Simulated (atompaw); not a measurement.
**neptunium: PAW (atompaw) pseudisation with PBE, scalar-relativistic reference atom.**

| Quantity | Value |
| --- | --- |
| Element | Np |
| Generator | atompaw 4.2.0.5 |
| Type | PAW |
| Functional | PBE |
| Relativity | scalar-relativistic |
| Frozen core | [Xe] 4f14 5d10 6s2 |
| Valence charge | 13 |
| Reference configuration | 5f4 6p6 6d1 7s2 7p0 |
| Partial waves | 7s (bound): rc 2.95 bohr; 7s channel at 2.05 Ry: rc 2.95 bohr; 6p (bound): rc 3.00 bohr; 7p (bound, empty): rc 3.00 bohr; 6d (bound): rc 3.00 bohr; 6d channel at 4.25 Ry: rc 3.00 bohr; 5f (bound): rc 3.00 bohr; 5f channel at 0.35 Ry: rc 3.00 bohr |
| Local potential | bessel scheme, radius 2.05 bohr |
| Core correction | smooth core density matched at 2.90 bohr |
| Augmentation charge | sinc compensation charge, radius 2.95 bohr; PAW radius 3.00 bohr; waves and projectors: custom polynom vanderbiltortho |

* Cutoffs needed: 15 Ry and 25 Ry (the cutoffs (Ry, on a coarse ladder) from which the occupation-weighted sum of valence levels, in a spherical-Bessel basis at the reference potential, stays within 10 and 1 mRy of its value at 400 Ry)
* Ghost test: ghost state, extra bound levels that the all-electron valence spectrum of the same l lacks: s at -71.2 eV; a true bound ghost makes a file unfit for plane-wave use (spherical-Bessel basis up to 400 Ry, 20 bohr box)
* Lowest eigenvalue of the overlap operator: 0.20 (s channel)
* Overlap eigenvalues printed by atompaw (projector basis): 0.0157, 1.93, 2.44, 5.71, 10.7, 25.1, 239, 1.66e+03
* Share of each valence orbital outside the PAW sphere: 7s 76 %, 6p 4 %, 7p 95 %, 6d 48 %, 5f 3 %

The atompaw run behind this took 12 s of wall time on one thread (processor not recorded).
